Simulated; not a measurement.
Input (PBE/def2-TZVPD):

Input:
```yaml
crystal:
  periodic: [false, false, false]
  atoms:
    - {symbol: B, position_ang: [0.66708160, -0.59224179, 0.53641715]}
    - {symbol: Cl, position_ang: [0.97092648, 0.35578601, -1.11165880]}
    - {symbol: Cl, position_ang: [-1.16712696, -0.18159724, 0.95388905]}
basis:
  gaussian:
    orbitals: def2-TZVPD
hamiltonian:
  xc: {name: PBE}
total_charge: -1
output: {forces: true}
```

End of the output:

```
integrals: 0.05 GiB planned
725 factors; their error is unknown
mean field: 0.34 GiB planned
mean field evaluation 1: about -25710.6411 eV, gradient 2.6e1 eV
mean field evaluation 2: about -25704.3014 eV, gradient 4.8e1 eV
mean field evaluation 4: about -25712.5560 eV, gradient 2.5e0 eV
mean field evaluation 8: about -25712.5717 eV, gradient 1.8e-2 eV
mean field evaluation 16: about -25712.5625 eV, gradient 7.5e-5 eV
mean field -25712.56249308 eV, -944.9192430197 hartree, gradient 1.7e-5 eV, S^2 0.000000; 0 other end points of the search recorded, 0 dependent functions left out
the calculation of the forces begins
reference -25712.56252985 eV, -944.9192443711 hartree; 20, 20 occupied and 109, 109 virtual orbitals, 725 factors
Total energy: -25712.56252985 eV, -944.9192443711 hartree
Atom 0 at     0.667082    -0.592242     0.536417 Å, force    -0.120177     0.106694    -0.096637 eV/Å
Atom 1 at     0.970926     0.355786    -1.111659 Å, force     0.020926    -0.063191     0.086154 eV/Å
Atom 2 at    -1.167127    -0.181597     0.953889 Å, force     0.099251    -0.043504     0.010484 eV/Å
Dipole moment:    -0.372432     0.330649    -0.299482 e Å
```
